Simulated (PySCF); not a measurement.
A series of related molecules.

All values: CAM-B3LYP/def2-SVPD (PySCF) at GFN2-xTB geometries, gas phase, one conformer each. Core orbitals are frozen in the response; Δα² is half the sum of the squared differences of the principal polarisabilities.

Task: Rank by HOMO energy, lowest first.
A. `C([Si@@H](C(NC)=O)N)#N`
B. `N#C[Si]1(N)CNC1`
C. `CN[SiH2][Si@H](N)C#N`
D. `CNC[Si@H](N)C#N`

Result: A (-8.85 eV), C (-8.43 eV), D (-8.20 eV), B (-8.08 eV).

Task: Rank by dipole moment, highest first.
A. `[CH3:1][NH:2][CH2:3][SiH2:4][C:5]#[N:6]` with C1–N2–C3–Si4 -175°, N2–C3–Si4–C5 -179°
B. `[N:1]#[C:2][Si:3]1([NH2:4])[CH2:5][NH:6][CH2:7]1` with C2–Si3–N4–H -68° and 69°, C2–Si3–C5–N6 96°, Si3–C5–N6–C7 17°, C5–N6–C7–Si3 -17°, C2–Si3–C7–N6 -97°
C. `[CH3:1][NH:2][SiH2:3][Si@H:4]([NH2:5])[C:6]#[N:7]` with C1–N2–Si3–Si4 173°, N2–Si3–Si4–N5 170°, Si3–Si4–N5–H 52° and -166°
D. `[CH3:1][NH:2][C:3](=[O:4])[Si@@H:5]([NH2:6])[C:7]#[N:8]` with C1–N2–C3–O4 -2°, N2–C3–Si5–N6 -133°, C3–Si5–N6–H -175° and -32°

Result: B (4.49 D), A (4.22 D), C (3.78 D), D (1.06 D).

Task: Rank by HOMO–LUMO gap, highest first.
A. `CN[SiH2][Si@H](N)C#N`
B. `CNC[Si@H](N)C#N`
C. `N#C[Si]1(N)CNC1`
D. `[Si@@H](N)(C(=O)NC)C#N`

Result: D (8.92 eV), B (8.63 eV), C (8.44 eV), A (8.28 eV).

All values together:

```tsv
SMILES	change	formula	μ (D)	HOMO (eV)	LUMO (eV)	α (Å³)	Δα (Å³)	electrons	α per electron (Å³)
CNC[Si@H](N)C#N	parent	C3H9N3Si	4.23	-8.20	0.43	12.03	2.59	62	0.194
CN[SiH2][Si@H](N)C#N	C replaced by Si	C2H9N3Si2	3.78	-8.43	-0.16	14.25	3.40	70	0.204
N#C[Si]1(N)CNC1	ring closed by a new Si-C bond	C3H7N3Si	4.49	-8.08	0.36	11.38	2.81	60	0.190
N#C[Si@@H](N)CN[SiH3]	C replaced by Si	C2H9N3Si2	4.38	-8.39	0.47	14.01	5.18	70	0.200
CNC(=O)[Si@@H](N)C#N	CH2 replaced by C=O	C3H7N3OSi	1.06	-8.85	0.07	12.35	4.00	68	0.182
CNC[SiH2]C#N	terminal N group replaced by H	C3H8N2Si	4.22	-8.42	0.55	11.14	4.39	54	0.206
```

Conformers: `[CH3:1][NH:2][CH2:3][Si@H:4]([NH2:5])[C:6]#[N:7]` with C1–N2–C3–Si4 180°, N2–C3–Si4–N5 173°, C3–Si4–N5–H 50° and -169°; `[CH3:1][NH:2][SiH2:3][Si@H:4]([NH2:5])[C:6]#[N:7]` with C1–N2–Si3–Si4 173°, N2–Si3–Si4–N5 170°, Si3–Si4–N5–H 52° and -166°; `[N:1]#[C:2][Si:3]1([NH2:4])[CH2:5][NH:6][CH2:7]1` with C2–Si3–N4–H -68° and 69°, C2–Si3–C5–N6 96°, Si3–C5–N6–C7 17°, C5–N6–C7–Si3 -17°, C2–Si3–C7–N6 -97°; `[N:1]#[C:2][Si@@H:3]([NH2:4])[CH2:5][NH:6][SiH3:7]` with C2–Si3–N4–H 154° and -62°, C2–Si3–C5–N6 179°, Si3–C5–N6–Si7 141°; `[CH3:1][NH:2][C:3](=[O:4])[Si@@H:5]([NH2:6])[C:7]#[N:8]` with C1–N2–C3–O4 -2°, N2–C3–Si5–N6 -133°, C3–Si5–N6–H -175° and -32°; `[CH3:1][NH:2][CH2:3][SiH2:4][C:5]#[N:6]` with C1–N2–C3–Si4 -175°, N2–C3–Si4–C5 -179°.

Task: Give the shifts from the parent, `CNC[Si@H](N)C#N`.

Result: 
| SMILES | change in μ (D) | change in HOMO (eV) | change in LUMO (eV) | change in mean α (Å³) |
| --- | --- | --- | --- | --- |
| CN[SiH2][Si@H](N)C#N | -0.45 | -0.23 | -0.59 | +2.22 |
| N#C[Si]1(N)CNC1 | +0.26 | +0.12 | -0.07 | -0.65 |
| N#C[Si@@H](N)CN[SiH3] | +0.15 | -0.19 | +0.04 | +1.98 |
| CNC(=O)[Si@@H](N)C#N | -3.17 | -0.65 | -0.36 | +0.32 |
| CNC[SiH2]C#N | -0.01 | -0.22 | +0.12 | -0.89 |

Task: How closely does the mean polarisability follow the number of electrons in this set?

Result: The correlation coefficient is 0.89; α per electron runs from 0.182 to 0.206 Å³.

Time and hardware: 6 timed runs behind this (TDDFT CAM-B3LYP/def2-SVPD; inputs of 14 to 16 atoms) took 61 s to 2 min of wall time each (median 96 s), on one thread of Arm Neoverse N1. The hosts were shared, so the times are rough.
